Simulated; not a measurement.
The numbers below are computed, except where a source is named.
Bh III, 105 electrons, occupied as [Rn] 5f14 6d4 7s1 (the NIST ground configuration).

Code: a radial shooting solver on a logarithmic mesh with Libxc functionals. Model: scalar-relativistic Kohn-Sham, PBE, spin-polarised, spherical densities, finite nucleus; open shells are filled with parallel spins first (spin-orbit coupling, left out, can overturn this in heavy ions); Fermi nuclear charge, rms radius 5.97 fm (estimated from 0.836 A^(1/3) + 0.57 fm).

Energy parts (hartree):
total: -41478.9430
kinetic: 52901.7572
electron-nucleus: -108687.0405
Hartree: 14931.1053
exchange-correlation: -624.7650

Orbitals (lengths in bohr, moments of r in powers of bohr; <r^-3> diverges for s and p1/2):
orbital  occ.  eigenvalue (hartree)  <r^-3>
1s up       1             -6243.072       -
1s down     1             -6243.072       -
2s up       1             -1243.428       -
2s down     1             -1243.424       -
2p up       3             -963.9122   93240
2p down     3             -963.9085   93240
3s up       1             -329.2177       -
3s down     1             -329.2163       -
3p up       3             -254.0761   24050
3p down     3             -254.0747   24050
3d up       5             -203.8465    2257
3d down     5             -203.8438    2257
4s up       1             -91.83710       -
4s down     1             -91.83372       -
4p up       3             -67.46712    6832
4p down     3             -67.46399    6832
4d up       5             -48.32769   600.5
4d down     5             -48.32396   600.5
4f up       7             -29.87834   140.4
4f down     7             -29.87484   140.4
5s up       1             -23.02292       -
5s down     1             -23.01492       -
5p up       3             -15.03709    1872
5p down     3             -15.03018    1871
5d up       5              -8.24215   142.0
5d down     5              -8.23513   142.1
6s up       1              -4.28141       -
6s down     1              -4.24269       -
6p up       3              -2.31745   319.5
6p down     3              -2.23945   331.9
5f up       7              -2.02149   21.44
5f down     7              -2.00225   21.69
7s up       1              -0.87789       -
6d up       4              -0.83719   12.62
7s down     0              -0.75931       -
6d down     0              -0.71866   13.15

The highest occupied level is 6d up at -22.781 eV. The spin density at the nucleus is 1031 e/bohr^3 (1s 3, 2s -6, 3s 3, 4s 4, 5s 2, 6s -134, 7s 1159). For comparison, the ionisation energy in NIST's Atomic Spectra Database is 26.7 eV (semi-empirical). In exact Kohn-Sham theory the highest level is minus the ionisation energy, but local and semilocal functionals leave it too shallow, through self-interaction and a potential that decays too fast; potentials with the right tail come closer. Spin moment in Bohr magnetons: 5. Summed over all electrons, <r^2> = 61.00 bohr^2, which gives a Langevin (diamagnetic) susceptibility term of -48.3 x 10^-6 cm^3/mol.

Cost: the calculation behind this took 0.46 s (wall time) on one thread (processor not recorded).
